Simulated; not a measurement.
Reactions of H₈OSSi₃ (`O[SiH2]S[SiH2][SiH3]`).

Isolated molecules relaxed with PBE0-D4/def2-TZVP; ΔE leaves out vibrations. CCSD(T)/CBS is the MP2 limit (def2-TZVPP, def2-QZVPP) plus CCSD(T) − MP2 in def2-TZVPP, frozen cores. This one scheme is used for every species. Functionals use def2-TZVPP. B3LYP here is the variant with VWN-RPA as its local correlation; programs differ in this. For Ge, Se outer-core shells are correlated without core-valence functions, which leaves a few kJ/mol of doubt a bond. Scalar relativity is left out up to krypton. One conformer a species, not always the lowest.

```
                                                                                     reaction  B3LYP-D4 (kcal/mol)  r2SCAN-D4 (kcal/mol)  CCSD(T)/CBS(def2) (kcal/mol)
`O[SiH2]S[SiH2][SiH3]` + `[GeH3][SiH2][GeH3]` → `[SiH3][SiH2][GeH2][SiH2][GeH3]` + `O[SiH2]S`                  6.4                   6.8                           6.5
                             `O[SiH2]S[SiH2][SiH3]` + H₂Se → `O[SiH2][SeH]` + `[SiH3][SiH2]S`                  1.9                   1.8                           1.5
                               `O[SiH2]S[SiH2][SiH3]` + CH₃OH → `OC[SiH2][SiH3]` + `O[SiH2]S`                 19.1                  19.0                          19.7
                        `O[SiH2]S[SiH2][SiH3]` + `OB(O)O` → `OB(O)O[SiH3]` + `O[SiH2]S[SiH3]`                -20.8                 -19.4                         -20.9
                          `O[SiH2]S[SiH2][SiH3]` + `N=CF` → `O[SiH2]/N=C/F` + `[SiH3][SiH2]S`                  2.1                   2.9                           2.9
                            `O[SiH2]S[SiH2][SiH3]` + `CCF` → `CC(F)[SiH2][SiH3]` + `O[SiH2]S`                 20.0                  20.3                          20.5
                                     `O[SiH2]S[SiH2][SiH3]` + HCl → `O[SiH2]S[SiH2]Cl` + SiH₄                -24.2                 -23.9                         -24.0
                              `O[SiH2]S[SiH2][SiH3]` + `BCl` → `[SiH3][SiH2]BCl` + `O[SiH2]S`                 16.8                  16.0                          17.3
                                        `O[SiH2]S[SiH2][SiH3]` + H₂ → `O[SiH2]S[SiH3]` + SiH₄                 -4.7                  -3.3                          -4.5
                              `O[SiH2]S[SiH2][SiH3]` + `C=N` → `N=C[SiH2]O` + `[SiH3][SiH2]S`                 17.6                  17.9                          18.0
```

Largest T1 diagnostic: 0.014, for `[SiH3][SiH2]BCl`.

Wall times of runs on species here (2 to 17 atoms): PBE0-D4/def2-TZVPP single point (24 runs), 0.05 to 7 s each on 2 to 4 threads, plus one NVIDIA H100 GPU for one of the runs; r2SCAN-D4/def2-TZVPP single point (24 runs), 0.2 to 9 s each on 2 to 4 threads, plus one NVIDIA H100 GPU for one of the runs; MP2/def2-QZVPP single point (15 runs), 6 to 39 s each on 2 to 4 threads, plus one NVIDIA H100 GPU for 2 of the runs; CCSD(T)/def2-TZVPP single point (24 runs), 0.1 s to 16 min each on 2 to 4 threads, plus one NVIDIA H100 GPU for 3 of the runs. They ran on various AMD EPYC, Arm Neoverse and Intel Xeon processors (where recorded). Some hosts and some GPUs were shared with other jobs. The program was a development build.
